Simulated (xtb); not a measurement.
Br₄Hf, singlet, at a GFN2-xTB geometry (such geometries of metal compounds can be far from the true shape), atoms displaced at random by about 0.06 Å a coordinate; GFN2-xTB (xtb).

Starting point, a job that works:

xtb was given this input:
```
$ xtb mol.xyz --gfn 2 --chrg 0 --uhf 0 --ohess --json

# file mol.xyz
5

Hf    -0.06422887     0.00927060     0.06167448
Br     1.94326131    -0.59208142    -1.42143408
Br     0.75749770     0.30458265     2.42345462
Br    -1.09027410     2.07947768    -0.80919636
Br    -1.60965585    -1.80703984    -0.10757783
```

It converges to -18.07929 Eh.

Edit:
```diff
-$ xtb mol.xyz --gfn 2 --chrg 0 --uhf 0 --ohess --json
+$ xtb mol.xyz --gfn 2 --chrg 0 --uhf 0 --ohess --charge=0 --json
```

Q: Predict the outcome of the edited job.

A: An option is misspelt. The program ignores the option; the run is otherwise unchanged.

Edit:
```diff
-$ xtb mol.xyz --gfn 2 --chrg 0 --uhf 0 --ohess --json
+$ xtb mol.xyz --gfn 2 --chrg 0 --uhf 0 --hess --json
```

Q: Predict the outcome of the edited job.

A: --hess was run on a geometry that wasn't optimised. The run ends without an error, but with the wrong result: -18.07596 Eh against -18.07929 Eh for the correct input (2.09 kcal/mol). Signs: gap 2.92 eV in place of 3.11 eV; gradient norm 0.042 Eh/bohr in place of 0.000 Eh/bohr.

Edit:
```diff
-$ xtb mol.xyz --gfn 2 --chrg 0 --uhf 0 --ohess --json
+$ xtb mol.xyz --gfn 3 --chrg 0 --uhf 0 --ohess --json
```

Q: What does the program do after this edit?

A: --gfn 3 names no method. The program accepts it and gives the same energy as the correct input, -18.07929 Eh, so here the slip does no harm.
